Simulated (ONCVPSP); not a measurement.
# Am: variants of one ONCV potential

Base potential:

Am, optimised norm-conserving Vanderbilt (ONCV), made with ONCVPSP 4.0.1 (PBE, scalar-relativistic). Core [Xe] 4f14 5d10 5f6, reference 6s2 6p6 6d1 7s2. Waves: 6s+7s: rc 2.50 bohr, ncon 4, nbas 7, qcut 4.3 1/bohr, 2 projectors; 6p: rc 2.35 bohr, ncon 3, nbas 6, qcut 7.2 1/bohr, 2 projectors, debl 3.5 Ha; 6d: rc 4.00 bohr, ncon 3, nbas 8, qcut 4.3 1/bohr, 2 projectors, debl 3.6 Ha; f scattering state at 0.25 Ha: rc 3.55 bohr, ncon 3, nbas 7, qcut 3.5 1/bohr, 1 projector. Local part: polynomial inside 2.00 bohr (lpopt 5, dvloc0 -1 Ha). Core correction: Teter function, fcfact 5, rcfact 1.75.

Cutoffs, loose and tight: the cutoffs (Ha) at which the residual kinetic energy of the hardest occupied pseudo-wave falls to 1 and 0.1 mHa per electron. They do not see the model core or the augmentation charge, which bear on the density cutoff. Test errors are all-electron minus pseudo excitation energies from the reference, over the configurations 6s2 6p6 6d1 7s1; 6s2 6p6 6d1 7s0; 6s2 6p6 6d0 7s0; 6s2 6p6 6d1 7s0 7p2. A dash means not determined; rows that change the core or the reference have their own tests. The largest error is taken over the tests solved by every variant that gives reliable tests at all: 6s2 6p6 6d1 7s0; 6s2 6p6 6d1 7s0 7p2; 6s2 6p6 6d1 7s1.

```json
{"change": "base", "outcome": "generated", "cutoff, loose": "13 Ha", "cutoff, tight": "16 Ha", "bound ghosts": "none", "GHOST(+) flags above zero": "s, d", "largest test error (meV)": "-280"}
{"change": "d: rc 2.78", "outcome": "generated", "cutoff, loose": "13 Ha", "cutoff, tight": "16 Ha", "bound ghosts": "none", "GHOST(+) flags above zero": "s", "largest test error (meV)": "-199"}
{"change": "d: rc 3.16", "outcome": "generated", "cutoff, loose": "13 Ha", "cutoff, tight": "16 Ha", "bound ghosts": "none", "GHOST(+) flags above zero": "s", "largest test error (meV)": "-199"}
{"change": "d: rc 3.52", "outcome": "generated", "cutoff, loose": "13 Ha", "cutoff, tight": "16 Ha", "bound ghosts": "none", "GHOST(+) flags above zero": "s", "largest test error (meV)": "-203"}
{"change": "d: rc 3.84", "outcome": "generated", "cutoff, loose": "13 Ha", "cutoff, tight": "16 Ha", "bound ghosts": "none", "GHOST(+) flags above zero": "s, d", "largest test error (meV)": "-213"}
{"change": "d: rc 4.32", "outcome": "generated", "cutoff, loose": "13 Ha", "cutoff, tight": "16 Ha", "bound ghosts": "none", "GHOST(+) flags above zero": "s, d", "largest test error (meV)": "-291"}
{"change": "d: rc 4.64", "outcome": "generated", "cutoff, loose": "13 Ha", "cutoff, tight": "16 Ha", "bound ghosts": "none", "GHOST(+) flags above zero": "s, d", "largest test error (meV)": "-288"}
```

Question: What comes out with this change to the base: d: rc 5.4?

Answer: outcome: generated; cutoff, loose: 13 Ha; cutoff, tight: 16 Ha; bound ghosts: none; GHOST(+) flags above zero: s, d; largest test error (meV): -430.

Question: What comes out with this change to the base: d: rc 5.7?

Answer: outcome: generated; cutoff, loose: 13 Ha; cutoff, tight: 16 Ha; bound ghosts: none; GHOST(+) flags above zero: s, d; largest test error (meV): -569.

Question: What comes out with this change to the base: d: rc 5.16?

Answer: outcome: generated; cutoff, loose: 13 Ha; cutoff, tight: 16 Ha; bound ghosts: none; GHOST(+) flags above zero: s, d; largest test error (meV): -356.

Reading the sweep of the d radius (base included, trends over the rows without a ghost): The loose cutoff stays near 13 Ha.

Cost: 10 timed runs behind this took 4.6 to 5.3 s of wall time each (median 5 s), on one thread (processor not recorded).
